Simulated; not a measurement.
All-electron atom: Lr+ in [Rn] 5f14 7s2. All-electron calculation, scalar-relativistic Kohn-Sham, r2SCAN, spin-polarised, spherical densities, finite nucleus; meta-GGA in the generalised Kohn-Sham scheme; Fermi nuclear charge, rms radius 5.95 fm (estimated from 0.836 A^(1/3) + 0.57 fm). Program: a radial shooting solver on a logarithmic mesh with Libxc functionals.

Normalised radial functions P(r) = r R(r), r in bohr:

r	7s
0.0004884	0.0216
0.0006673	0.0260
0.000919	0.0311
0.001255	0.0365
0.001729	0.0422
0.002362	0.0471
0.003253	0.0505
0.004444	0.0504
0.00612	0.0445
0.00836	0.0307
0.01151	0.0064
0.01573	-0.0255
0.02166	-0.0585
0.02959	-0.0740
0.04075	-0.0508
0.05567	0.0158
0.07667	0.0902
0.1047	0.0878
0.1442	-0.0303
0.1971	-0.1390
0.2714	-0.0517
0.3707	0.1568
0.5105	0.1496
0.6975	-0.1371
0.9605	-0.3084
1.312	-0.0858
1.807	0.3442
2.469	0.6209
3.4	0.5942
4.645	0.3499
6.396	0.1152
8.738	0.0198

7s: eigenvalue -11.528 eV, 6 radial nodes at r = 0.0123, 0.0523, 0.135, 0.293, 0.610, 1.40 bohr, <r> = 3.21 bohr, 90 % of the charge inside 4.64 bohr.

The calculation behind this took 0.45 s of wall time on one thread (processor not recorded).
